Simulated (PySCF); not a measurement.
A side-by-side comparison of computed properties.

First species: C₆H₇ClO₂.
SMILES: `COC(=O)C#CCCCl`

Second species: C₄H₉NS.
InChI=1S/C4H9NS/c1-4(3-6)5-2/h6H,3H2,1-2H3/b5-4+

Levels: CAM-B3LYP/def2-SVPD for dipole moment, HOMO energy, LUMO energy, HOMO–LUMO gap, static isotropic polarisability and electronic spatial extent ⟨r²⟩ about the centre of nuclear charge; TDDFT CAM-B3LYP/def2-SVPD for lowest singlet excitation; TDA CAM-B3LYP/def2-SVPD for lowest triplet excitation (Tamm–Dancoff); GFN2-xTB for rotational constant A and rotational constant C. Geometries: GFN2-xTB. Each species is one conformer at its optimised geometry, gas phase, non-relativistic unless stated; the electronic structure was computed with PySCF and density fitting.

The conformers computed, where there is a choice (atom-mapped SMILES and torsion angles):
- `[CH3:1][O:2][C:3](=[O:4])[C:5]#[C:6][CH2:7][CH2:8][Cl:9]`: C1–O2–C3–O4 0°, C6–C7–C8–Cl9 180°
- `[CH3:1]/[N:2]=[C:3](\[CH3:4])[CH2:5][SH:6]`: N2–C3–C5–S6 3°, H–S6–C5–C3 -3°

```
                                                         property    column X   column Y
                                                    dipole moment      2.09 D     3.92 D
                                                      HOMO energy    -9.57 eV   -7.72 eV
                                                      LUMO energy    -0.16 eV    1.00 eV
                                                    HOMO–LUMO gap     9.41 eV    8.72 eV
                                        lowest singlet excitation     5.07 eV    5.25 eV
                         lowest triplet excitation (Tamm–Dancoff)     4.64 eV    4.57 eV
                                  static isotropic polarisability     96.4 au    78.8 au
electronic spatial extent ⟨r²⟩ about the centre of nuclear charge  2938 bohr²  901 bohr²
                                            rotational constant A   7.071 GHz  4.633 GHz
                                            rotational constant C   0.341 GHz  1.332 GHz
```

Q: Which column belongs to which species?

A: Column X is the first species and column Y the second. The first has 16 atoms and 76 electrons, the second 15 and 56.

Q: How does each property change from the first species to the second?

A: dipole moment +1.83 D; HOMO energy +1.85 eV; LUMO energy +1.16 eV; HOMO–LUMO gap -0.69 eV; lowest singlet excitation +0.18 eV; lowest triplet excitation (Tamm–Dancoff) -0.07 eV; static isotropic polarisability -17.6 au; electronic spatial extent ⟨r²⟩ about the centre of nuclear charge -2037 bohr²; rotational constant A -2.438 GHz; rotational constant C +0.991 GHz.

On the first: S1 lies 4.34 eV below the HOMO–LUMO gap; its leading configuration is HOMO→LUMO, weight 0.89. The vertical singlet–triplet gap S1 − T1 is 0.43 eV (TDDFT singlet less Tamm–Dancoff triplet; S1: HOMO→LUMO, weight 0.89; T1: HOMO−1→LUMO, weight 0.87).

On the second: The vertical singlet–triplet gap S1 − T1 is 0.68 eV (TDDFT singlet less Tamm–Dancoff triplet; S1: HOMO−1→LUMO+1, weight 0.76; T1: HOMO−1→LUMO+1, weight 0.75). The 8 singlets span 5.25 to 7.30 eV, and their oscillator strengths add up to 0.15. GFN2-xTB frequencies show an imaginary mode (43i cm⁻¹), so this geometry is no minimum at that level.

Timing: of two timed runs behind this (TDDFT CAM-B3LYP/def2-SVPD; inputs of 15 to 16 atoms), the shorter took 58 s of wall time and the longer 2 min, on one thread of Arm Neoverse N1. The hosts were shared with other jobs, which can slow a run.
